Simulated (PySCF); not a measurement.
Te(I)(OMe) (CH3IOTe), SMILES O([Te]I)C.

Coordinates come from a B3LYP-D3(BJ)/def2-SVP optimisation. This is a generated structure with no PubChem entry under its InChIKey; it may be hypothetical. The def2 effective core potentials stand for the cores of I, Te; spin–orbit coupling is left out. One conformer was computed; it need not be the lowest.

Two levels are set side by side: TDA-PBE/def2-SVPD (PySCF) and TDA-PBE0/def2-SVPD (PySCF). Vertical, same geometry. The lowest singlet is HOMO→LUMO 99 % with PBE and HOMO→LUMO 99 % with the other functional; states are paired by order. Differences are taken from unrounded values.

```json
[
 {"quantity": "lowest singlet excitation (eV)", "TDA-PBE0": "2.09"},
 {"quantity": "lowest triplet excitation (TDA) (eV)", "TDA-PBE0": "1.44"}
]
```

Question: What does TDA-PBE give, and how far is it from TDA-PBE0? (Estimate from the structure and the level; the computed values follow.)

Answer: 
```json
[
 {"quantity": "lowest singlet excitation (eV)", "TDA-PBE": "1.95", "TDA-PBE minus TDA-PBE0": "-0.14"},
 {"quantity": "lowest triplet excitation (TDA) (eV)", "TDA-PBE": "1.36", "TDA-PBE minus TDA-PBE0": "-0.08"}
]
```

A lower first singlet is the usual sign of a functional without exact exchange. Differences between two approximate levels are no errors against the true value.

Rough cost on one machine, each run with all the roots and properties that it gave: TDA-PBE0 against TDA-PBE about 2 times.
